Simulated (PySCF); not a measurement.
PySCF input file for AlH₅OP₂, SMILES [OH][Al]([PH2])[PH2], M06-2X/def2-TZVP. Geometry: B3LYP-D3(BJ)/def2-SVP. The structure was generated by enumeration; whether it is a known compound was not checked. One conformer was computed; it need not be the lowest.

```python
import numpy as np
from pyscf import gto, scf, dft, lo
from pyscf.data import radii
from pyscf.prop.polarizability import rks as pol

mol = gto.M(
    atom='''
    Al    0.32802061   -0.18926812   -0.10701762
    O     1.77303635   -0.90988383   -0.66101958
    H     2.48086043   -1.30486660   -0.14460700
    P    -0.12659061    0.05427582    2.18146597
    H     0.27234410   -1.28582372    2.48812532
    H    -1.50577389   -0.28540387    2.01382023
    P    -0.98066169    0.78652981   -1.77445475
    H    -2.20828610    0.37012656   -1.16883441
    H    -0.87891869   -0.36656042   -2.61428671
    ''',
    basis='def2-TZVP',
    charge=0,
    spin=0,
    max_memory=1600,
    verbose=4,
)
mf = dft.RKS(mol, xc='m06-2x').density_fit(auxbasis='def2-universal-jkfit')
mf.grids.level = 4
mf.conv_tol = 1e-10
mf.max_cycle = 100
mf.kernel()
mf.analyze()

dm = mf.make_rdm1()
dma, dmb = (dm[0], dm[1]) if dm.ndim == 3 else (dm / 2, dm / 2)
S, Zs, sl = mol.intor('int1e_ovlp'), mol.atom_charges(), mol.aoslice_by_atom()[:, 2:]
def atom_sum(d, blocks=sl):
    return np.array([d[p0:p1].sum() for p0, p1 in blocks])
pop = {'Mulliken': (atom_sum(np.diag(dma @ S)), atom_sum(np.diag(dmb @ S)))}
for name, c in (('lowdin', lo.orth_ao(mol, 'lowdin', pre_orth_ao=None)), ('meta_lowdin', lo.orth_ao(mol, 'meta_lowdin'))):
    c = S @ c
    pop[name] = (atom_sum(np.diag(c.T @ dma @ c)), atom_sum(np.diag(c.T @ dmb @ c)))
orbo = mf.mo_coeff[:, mf.mo_occ > 0]
c = S @ lo.vec_lowdin(lo.iao.iao(mol, orbo), S)
ref = lo.iao.reference_mol(mol).aoslice_by_atom()[:, 2:]
pop['IAO'] = (atom_sum(np.diag(c.T @ dma @ c), ref), atom_sum(np.diag(c.T @ dmb @ c), ref))
for name, (a, b) in pop.items():
    print(name, 'charges', (Zs - a - b).round(4), 'spin', (a - b).round(4))
PS, RS = (dma + dmb) @ S, (dma - dmb) @ S
mayer = np.array([[(PS[a:b, c:d] * PS[c:d, a:b].T + RS[a:b, c:d] * RS[c:d, a:b].T).sum() for c, d in sl] for a, b in sl])
c = S @ lo.orth_ao(mol, 'lowdin', pre_orth_ao=None)
wa, wb = c.T @ dma @ c, c.T @ dmb @ c
wiberg = np.array([[2 * (wa[a:b, e:f]**2 + wb[a:b, e:f]**2).sum() for e, f in sl] for a, b in sl])
for i in range(mol.natm):
    for j in range(i):
        if max(mayer[i, j], wiberg[i, j]) > 0.1:
            print(f'bond order {mol.atom_symbol(j)}{j + 1}-{mol.atom_symbol(i)}{i + 1}: Mayer {mayer[i, j]:.3f}, Wiberg (Lowdin) {wiberg[i, j]:.3f}')
# multipoles about the centre of nuclear charge
Zn = np.array([gto.charge(mol.atom_pure_symbol(i)) for i in range(mol.natm)])
O = Zn @ mol.atom_coords() / Zn.sum()
R = mol.atom_coords() - O
with mol.with_common_orig(O):
    r, rr = mol.intor('int1e_r'), mol.intor('int1e_rr').reshape(3, 3, mol.nao, mol.nao)
dip = (Zs @ R - np.einsum('xij,ij->x', r, dma + dmb)) * 2.541746473
q2 = np.einsum('a,ax,ay->xy', Zs, R, R) - np.einsum('xyij,ij->xy', rr, dma + dmb)
quad = (1.5 * q2 - 0.5 * np.trace(q2) * np.eye(3)) * 1.3450342
print('dipole / D', dip.round(4), 'traceless quadrupole (Buckingham) / D A', quad.round(4))
# charges fitted to the electrostatic potential on shells of 1.4 to 2.0 van der Waals radii
rv = radii.VDW[Zn]
leb = dft.LebedevGrid.MakeAngularGrid(50)[:, :3]
pts = np.vstack([p for s in (1.4, 1.6, 1.8, 2.0) for i in range(mol.natm) for p in [mol.atom_coord(i) + s * rv[i] * leb]
                 for p in [p[(np.linalg.norm(p[:, None] - mol.atom_coords(), axis=2) >= s * rv - 1e-6).all(1)]]])
A = 1 / np.linalg.norm(pts[:, None] - mol.atom_coords(), axis=2)
V = A @ Zs - np.hstack([np.einsum('gij,ij->g', mol.intor('int1e_grids', grids=p), dma + dmb) for p in np.array_split(pts, 40)])
n = mol.natm
esp = np.linalg.solve(np.block([[A.T @ A, np.ones((n, 1))], [np.ones((1, n)), np.zeros((1, 1))]]), np.r_[A.T @ V, mol.charge])[:n]
print('ESP charges', esp.round(4))
p = pol.Polarizability(mf)
p.max_cycle_cphf = 60
try:
    alpha = p.polarizability()
except RuntimeError as err:
    print('polarisability failed:', err)
```

Output:

```
PySCF version 2.14.0

[INPUT] verbose = 4
[INPUT] num. atoms = 9
[INPUT] num. electrons = 56
[INPUT] charge = 0
[INPUT] spin (= nelec alpha-beta = 2S) = 0
[INPUT] symmetry False subgroup None
[INPUT] Mole.unit = angstrom
[INPUT] Symbol           X                Y                Z      unit          X                Y                Z       unit  Magmom
[INPUT]  1 Al     0.328020610000  -0.189268120000  -0.107017620000 AA    0.619869116113  -0.357664910911  -0.202233992303 Bohr   0.0
[INPUT]  2 O      1.773036350000  -0.909883830000  -0.661019580000 AA    3.350553110398  -1.719431243870  -1.249145969175 Bohr   0.0
[INPUT]  3 H      2.480860430000  -1.304866600000  -0.144607000000 AA    4.688146765971  -2.465840503092  -0.273267625695 Bohr   0.0
[INPUT]  4 P     -0.126590610000   0.054275820000   2.181465970000 AA   -0.239221582842   0.102566434986   4.122373233359 Bohr   0.0
[INPUT]  5 H      0.272344100000  -1.285823720000   2.488125320000 AA    0.514655760641  -2.429854675269   4.701875418396 Bohr   0.0
[INPUT]  6 H     -1.505773890000  -0.285403870000   2.013820230000 AA   -2.845500257621  -0.539335149191   3.805568698809 Bohr   0.0
[INPUT]  7 P     -0.980661690000   0.786529810000  -1.774454750000 AA   -1.853182014953   1.486325929706  -3.353233497934 Bohr   0.0
[INPUT]  8 H     -2.208286100000   0.370126560000  -1.168834410000 AA   -4.173055933684   0.699437829827  -2.208776919868 Bohr   0.0
[INPUT]  9 H     -0.878918690000  -0.366560420000  -2.614286710000 AA   -1.660915609862  -0.692698801906  -4.940285892990 Bohr   0.0

nuclear repulsion = 242.229487286793
number of shells = 70
number of NR pGTOs = 275
number of NR cGTOs = 172
basis = def2-TZVP
ecp = {}


******** <class 'pyscf.df.df_jk.DFRKS'> ********
method = DFRKS
initial guess = minao
damping factor = 0
level_shift factor = 0
DIIS = <class 'pyscf.scf.diis.CDIIS'>
diis_start_cycle = 1
diis_space = 8
diis_damp = 0
SCF conv_tol = 1e-10
SCF conv_tol_grad = None
SCF max_cycles = 100
direct_scf = False
[...]
MO #99  energy= 1.43839437288051   occ= 0
MO #100 energy= 1.4454375772921    occ= 0
MO #101 energy= 1.45699840886127   occ= 0
MO #102 energy= 1.46502297079545   occ= 0
MO #103 energy= 1.48334728142801   occ= 0
MO #104 energy= 1.48439161836785   occ= 0
MO #105 energy= 1.49279893762366   occ= 0
MO #106 energy= 1.52252865987939   occ= 0
MO #107 energy= 1.5912250506526    occ= 0
MO #108 energy= 1.62360312270957   occ= 0
MO #109 energy= 1.63603071886433   occ= 0
MO #110 energy= 1.65136535798356   occ= 0
MO #111 energy= 1.67807742371938   occ= 0
MO #112 energy= 1.69276046131819   occ= 0
MO #113 energy= 1.69523986722877   occ= 0
MO #114 energy= 1.71465660809383   occ= 0
MO #115 energy= 1.73873874191384   occ= 0
MO #116 energy= 1.8546242970603    occ= 0
MO #117 energy= 1.86676894971701   occ= 0
MO #118 energy= 1.87490805104003   occ= 0
MO #119 energy= 1.89658605449288   occ= 0
MO #120 energy= 1.91807305624947   occ= 0
MO #121 energy= 1.93614837160946   occ= 0
MO #122 energy= 1.98587931909502   occ= 0
MO #123 energy= 2.01182522564449   occ= 0
MO #124 energy= 2.06229961705426   occ= 0
MO #125 energy= 2.07431763702344   occ= 0
MO #126 energy= 2.0923746274104    occ= 0
MO #127 energy= 2.10610193060014   occ= 0
MO #128 energy= 2.12780356169666   occ= 0
MO #129 energy= 2.13964679696259   occ= 0
MO #130 energy= 2.2239237056269    occ= 0
MO #131 energy= 2.23606622759604   occ= 0
MO #132 energy= 2.42617188526237   occ= 0
MO #133 energy= 2.43391224703916   occ= 0
MO #134 energy= 2.47601395678195   occ= 0
MO #135 energy= 2.52558659392914   occ= 0
MO #136 energy= 2.56045915471475   occ= 0
MO #137 energy= 2.59212657829329   occ= 0
MO #138 energy= 2.60330253016442   occ= 0
MO #139 energy= 2.74542659244101   occ= 0
MO #140 energy= 2.77080651870064   occ= 0
MO #141 energy= 2.77750289668742   occ= 0
MO #142 energy= 2.79697791061747   occ= 0
MO #143 energy= 2.80335177796559   occ= 0
MO #144 energy= 2.83021046446147   occ= 0
MO #145 energy= 2.99291696581771   occ= 0
MO #146 energy= 3.39448142657363   occ= 0
MO #147 energy= 3.83163036895353   occ= 0
MO #148 energy= 5.15182432149568   occ= 0
MO #149 energy= 5.17002865608723   occ= 0
MO #150 energy= 5.18769279575139   occ= 0
MO #151 energy= 5.19725264495678   occ= 0
MO #152 energy= 5.44142167869508   occ= 0
MO #153 energy= 5.47232922865738   occ= 0
MO #154 energy= 6.22923207284651   occ= 0
MO #155 energy= 6.35568206072641   occ= 0
MO #156 energy= 6.46640163332104   occ= 0
MO #157 energy= 6.52589610161341   occ= 0
MO #158 energy= 6.70632783542972   occ= 0
MO #159 energy= 7.00945035527588   occ= 0
MO #160 energy= 7.34876024837254   occ= 0
MO #161 energy= 7.40638734784557   occ= 0
MO #162 energy= 7.41334255128298   occ= 0
MO #163 energy= 7.43833072782946   occ= 0
MO #164 energy= 7.46459950669699   occ= 0
MO #165 energy= 7.54133276209283   occ= 0
MO #166 energy= 7.95445622815974   occ= 0
MO #167 energy= 9.28526163991667   occ= 0
MO #168 energy= 9.62017389725494   occ= 0
MO #169 energy= 9.75420784257751   occ= 0
MO #170 energy= 14.0416041941077   occ= 0
MO #171 energy= 14.1410464951595   occ= 0
MO #172 energy= 43.5948825589925   occ= 0
 ** Mulliken pop on meta-lowdin orthogonal AOs  **
 ** Mulliken pop  **
pop of  0 Al 1s           1.99998
pop of  0 Al 2s           1.99947
pop of  0 Al 3s           0.85010
pop of  0 Al 4s           0.00415
pop of  0 Al 5s           0.00023
pop of  0 Al 2px          1.99988
pop of  0 Al 2py          1.99983
pop of  0 Al 2pz          1.99989
pop of  0 Al 3px          0.37754
pop of  0 Al 3py          0.31498
pop of  0 Al 3pz          0.56927
pop of  0 Al 4px          0.00527
pop of  0 Al 4py          0.00332
pop of  0 Al 4pz          0.01018
pop of  0 Al 5px          0.00046
pop of  0 Al 5py          0.00053
pop of  0 Al 5pz          0.00131
pop of  0 Al 6px          0.00041
pop of  0 Al 6py          0.00018
pop of  0 Al 6pz          0.00026
pop of  0 Al 3dxy         0.00759
pop of  0 Al 3dyz         0.00642
pop of  0 Al 3dz^2        0.00593
pop of  0 Al 3dxz         0.00916
pop of  0 Al 3dx2-y2      0.00977
pop of  0 Al 4dxy         0.00060
pop of  0 Al 4dyz         0.00107
pop of  0 Al 4dz^2        0.00166
pop of  0 Al 4dxz         0.00109
pop of  0 Al 4dx2-y2      0.00047
pop of  0 Al 4f-3         0.00040
pop of  0 Al 4f-2         0.00067
pop of  0 Al 4f-1         0.00061
pop of  0 Al 4f+0         0.00066
pop of  0 Al 4f+1         0.00085
pop of  0 Al 4f+2         0.00048
pop of  0 Al 4f+3         0.00106
pop of  1 O 1s            1.99998
pop of  1 O 2s            1.62043
pop of  1 O 3s            0.00186
pop of  1 O 4s            0.00064
pop of  1 O 5s            0.00007
pop of  1 O 2px           1.58375
pop of  1 O 2py           1.77050
pop of  1 O 2pz           1.78292
pop of  1 O 3px           0.00409
pop of  1 O 3py           0.00553
pop of  1 O 3pz           0.00587
pop of  1 O 4px           0.00086
pop of  1 O 4py           0.00053
pop of  1 O 4pz           0.00064
pop of  1 O 3dxy          0.00117
pop of  1 O 3dyz          0.00189
pop of  1 O 3dz^2         0.00162
pop of  1 O 3dxz          0.00293
pop of  1 O 3dx2-y2       0.00063
pop of  1 O 4dxy          0.00018
pop of  1 O 4dyz          0.00014
pop of  1 O 4dz^2         0.00018
pop of  1 O 4dxz          0.00019
pop of  1 O 4dx2-y2       0.00014
pop of  1 O 4f-3          0.00031
pop of  1 O 4f-2          0.00030
pop of  1 O 4f-1          0.00002
pop of  1 O 4f+0          0.00011
pop of  1 O 4f+1          0.00007
pop of  1 O 4f+2          0.00013
pop of  1 O 4f+3          0.00020
pop of  2 H 1s            0.63462
pop of  2 H 2s            0.00585
pop of  2 H 3s            0.00559
pop of  2 H 2px           0.00094
pop of  2 H 2py           0.00137
pop of  2 H 2pz           0.00144
pop of  3 P 1s            1.99997
pop of  3 P 2s            1.99824
pop of  3 P 3s            1.58576
pop of  3 P 4s            0.00205
pop of  3 P 5s            0.00028
pop of  3 P 2px           1.99992
pop of  3 P 2py           1.99993
pop of  3 P 2pz           1.99993
pop of  3 P 3px           0.99770
pop of  3 P 3py           1.24967
pop of  3 P 3pz           1.35937
pop of  3 P 4px           0.00660
pop of  3 P 4py           0.00401
pop of  3 P 4pz           0.00332
pop of  3 P 5px           0.00043
pop of  3 P 5py           0.00036
pop of  3 P 5pz           0.00059
pop of  3 P 6px           0.00013
pop of  3 P 6py           0.00016
pop of  3 P 6pz           0.00019
pop of  3 P 3dxy          0.00439
pop of  3 P 3dyz          0.00387
pop of  3 P 3dz^2         0.01097
pop of  3 P 3dxz          0.00291
pop of  3 P 3dx2-y2       0.00919
pop of  3 P 4dxy          0.00034
pop of  3 P 4dyz          0.00067
pop of  3 P 4dz^2         0.00056
pop of  3 P 4dxz          0.00025
pop of  3 P 4dx2-y2       0.00129
pop of  3 P 4f-3          0.00002
pop of  3 P 4f-2          0.00003
pop of  3 P 4f-1          0.00008
pop of  3 P 4f+0          0.00028
pop of  3 P 4f+1          0.00023
pop of  3 P 4f+2          0.00012
pop of  3 P 4f+3          0.00043
pop of  4 H 1s            0.96866
pop of  4 H 2s            0.00399
pop of  4 H 3s            0.00101
pop of  4 H 2px           0.00030
pop of  4 H 2py           0.00342
pop of  4 H 2pz           0.00058
pop of  5 H 1s            0.96583
pop of  5 H 2s            0.00393
pop of  5 H 3s            0.00101
pop of  5 H 2px           0.00353
pop of  5 H 2py           0.00044
pop of  5 H 2pz           0.00036
pop of  6 P 1s            1.99997
pop of  6 P 2s            1.99824
pop of  6 P 3s            1.58298
pop of  6 P 4s            0.00195
pop of  6 P 5s            0.00027
pop of  6 P 2px           1.99992
pop of  6 P 2py           1.99993
pop of  6 P 2pz           1.99992
pop of  6 P 3px           1.05918
pop of  6 P 3py           1.39485
pop of  6 P 3pz           1.14057
pop of  6 P 4px           0.00590
pop of  6 P 4py           0.00275
pop of  6 P 4pz           0.00556
pop of  6 P 5px           0.00033
pop of  6 P 5py           0.00043
pop of  6 P 5pz           0.00048
pop of  6 P 6px           0.00017
pop of  6 P 6py           0.00019
pop of  6 P 6pz           0.00016
pop of  6 P 3dxy          0.00518
pop of  6 P 3dyz          0.00994
pop of  6 P 3dz^2         0.00186
pop of  6 P 3dxz          0.00713
pop of  6 P 3dx2-y2       0.00730
pop of  6 P 4dxy          0.00018
pop of  6 P 4dyz          0.00110
pop of  6 P 4dz^2         0.00050
pop of  6 P 4dxz          0.00034
pop of  6 P 4dx2-y2       0.00099
pop of  6 P 4f-3          0.00006
pop of  6 P 4f-2          0.00002
pop of  6 P 4f-1          0.00018
pop of  6 P 4f+0          0.00004
pop of  6 P 4f+1          0.00015
pop of  6 P 4f+2          0.00068
pop of  6 P 4f+3          0.00012
pop of  7 H 1s            0.97075
pop of  7 H 2s            0.00390
pop of  7 H 3s            0.00103
pop of  7 H 2px           0.00299
pop of  7 H 2py           0.00063
pop of  7 H 2pz           0.00072
pop of  8 H 1s            0.96009
pop of  8 H 2s            0.00431
pop of  8 H 3s            0.00103
pop of  8 H 2px           0.00011
pop of  8 H 2py           0.00266
pop of  8 H 2pz           0.00157
 [note: PySCF takes these on meta-Lowdin orbitals]
 ** Mulliken atomic charges  **
charge of    0Al =      0.81427
charge of    1O =     -0.78787
charge of    2H =      0.35020
charge of    3P =     -0.24424
charge of    4H =      0.02205
charge of    5H =      0.02490
charge of    6P =     -0.22951
charge of    7H =      0.01997
charge of    8H =      0.03023
Dipole moment(X, Y, Z, Debye):  0.21158, -1.43798,  0.91973
Mulliken charges [ 0.5069 -0.5669  0.3267 -0.3017  0.0802  0.085  -0.2997  0.0786  0.0909] spin [0. 0. 0. 0. 0. 0. 0. 0. 0.]
lowdin charges [-0.2964 -0.1462  0.1796  0.0461  0.0364  0.0388  0.0618  0.0361  0.0438] spin [0. 0. 0. 0. 0. 0. 0. 0. 0.]
meta_lowdin charges [ 0.8143 -0.7879  0.3502 -0.2442  0.0221  0.0249 -0.2295  0.02    0.0302] spin [0. 0. 0. 0. 0. 0. 0. 0. 0.]
IAO charges [ 0.8754 -0.8373  0.3659 -0.2062 -0.0044 -0.0011 -0.1901 -0.0065  0.0042] spin [0. 0. 0. 0. 0. 0. 0. 0. 0.]
bond order Al1-O2: Mayer 1.156, Wiberg (Lowdin) 1.700
bond order Al1-H3: Mayer 0.027, Wiberg (Lowdin) 0.109
bond order O2-H3: Mayer 0.877, Wiberg (Lowdin) 1.025
bond order Al1-P4: Mayer 1.042, Wiberg (Lowdin) 1.414
bond order Al1-H5: Mayer 0.025, Wiberg (Lowdin) 0.113
bond order P4-H5: Mayer 0.937, Wiberg (Lowdin) 0.943
bond order Al1-H6: Mayer 0.028, Wiberg (Lowdin) 0.115
bond order P4-H6: Mayer 0.936, Wiberg (Lowdin) 0.941
bond order Al1-P7: Mayer 1.059, Wiberg (Lowdin) 1.424
bond order Al1-H8: Mayer 0.027, Wiberg (Lowdin) 0.115
bond order P7-H8: Mayer 0.934, Wiberg (Lowdin) 0.941
bond order Al1-H9: Mayer 0.027, Wiberg (Lowdin) 0.118
bond order P7-H9: Mayer 0.936, Wiberg (Lowdin) 0.938
dipole / D [ 0.2116 -1.438   0.9197] traceless quadrupole (Buckingham) / D A [[ 6.5748 -0.1883  2.7627]
 [-0.1883  1.7125 -1.2461]
 [ 2.7627 -1.2461 -8.2873]]
ESP charges [ 0.7035 -0.7549  0.4157 -0.2933  0.0424  0.0512 -0.2673  0.0319  0.0708]
Isotropic polarizability 85.7715046406
Polarizability anisotropy 37.2195189946
 [note: PySCF takes this from the diagonal elements only; the off-diagonal ones (xy -7.88, xz 6.53, yz -6.28 bohr^3) are left out, so the full, rotation-invariant anisotropy is larger]
```

The run converged.

Cost: roughly 4 core-minutes.
